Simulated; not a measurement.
Total energies of C2H8BFS.

```xyz
13

C    -0.314   -1.390   -0.808
B    -0.603   -0.215    0.185
C    -1.006    1.236   -0.244
F    -0.662   -0.512    1.493
S     2.477    0.488    0.642
H     0.232   -1.063   -1.695
H    -1.275   -1.785   -1.162
H     0.219   -2.220   -0.341
H    -0.443    1.584   -1.112
H    -0.910    1.962    0.565
H    -2.062    1.226   -0.544
H     1.983    1.287    1.600
H     2.363   -0.599    1.420
```

Total charge 0; spin multiplicity 1. The bonds changed during the relaxation, so this is another structure than the one it started from. All single points use the PBE0-D4/def2-TZVP geometry. It is one conformer, not always the lowest. Basis def2-TZVPP.

RPA on PBE orbitals: Hartree–Fock energy of these orbitals -602.17072 Eh, correlation -1.50673 Eh (frozen core).

```json
{"functional": "LDA (SPW92)", "energy without D4 (Eh)": "-600.99983", "D4 term (kJ/mol)": "–"}
{"functional": "PBE", "energy without D4 (Eh)": "-603.64998", "D4 term (kJ/mol)": "-22.2"}
{"functional": "BLYP", "energy without D4 (Eh)": "-604.00454", "D4 term (kJ/mol)": "-47.7"}
{"functional": "B97M-V", "energy without D4 (Eh)": "-603.96433", "D4 term (kJ/mol)": "–"}
{"functional": "PBE0", "energy without D4 (Eh)": "-603.70931", "D4 term (kJ/mol)": "-19.1"}
{"functional": "B3LYP", "energy without D4 (Eh)": "-604.11877", "D4 term (kJ/mol)": "-35.1"}
{"functional": "r2SCAN0", "energy without D4 (Eh)": "-603.92240", "D4 term (kJ/mol)": "-7.0"}
{"functional": "LC-ωPBE", "energy without D4 (Eh)": "-603.85153", "D4 term (kJ/mol)": "–"}
{"functional": "ωB97X-V", "energy without D4 (Eh)": "-603.96243", "D4 term (kJ/mol)": "–"}
{"functional": "ωB97M-V", "energy without D4 (Eh)": "-603.96732", "D4 term (kJ/mol)": "–"}
```

Task: Give the same for revPBE, r2SCAN, r2SCANh, HSE06 (plane-wave form), BHLYP, CAM-B3LYP, B2PLYP, PBE-QIDH. (Estimate.)

Result: The calculation gave: 
```tsv
functional	energy without D4 (Eh)	D4 term (kJ/mol)
revPBE	-603.94004	-67.4
r2SCAN	-603.94576	-6.1
r2SCANh	-603.93600	-6.4
HSE06 (plane-wave form)	-603.69040	-17.8
BHLYP	-603.98270	-25.5
CAM-B3LYP	-604.00874	-19.4
B2PLYP	-603.79766	–
PBE-QIDH	-603.60077	–
```

B3LYP takes the VWN-RPA correlation (the form of Gaussian; ORCA's B3LYP/G). HSE06 is the plane-wave form, built on full-range PBE exchange. The double hybrids freeze the cores in their second-order part.

LC-ωPBE has ω = 0.4 bohr⁻¹.

Wall-clock times of runs on this molecule (13 atoms): LC-wPBE/def2-TZVPP single point, 2.3 s; PBE0-D4/def2-TZVPP single point, 2.6 s; wB97X-V/def2-TZVPP single point, 7 s; wB97M-V/def2-TZVPP single point, 10 s; PBE0-D4/def2-TZVP relaxation, 2.1 min; PBE0-D4/def2-TZVP vibrational analysis, 2.6 min. They ran on 4 threads of Arm Neoverse V2. The hosts were shared, and the program was a development build.
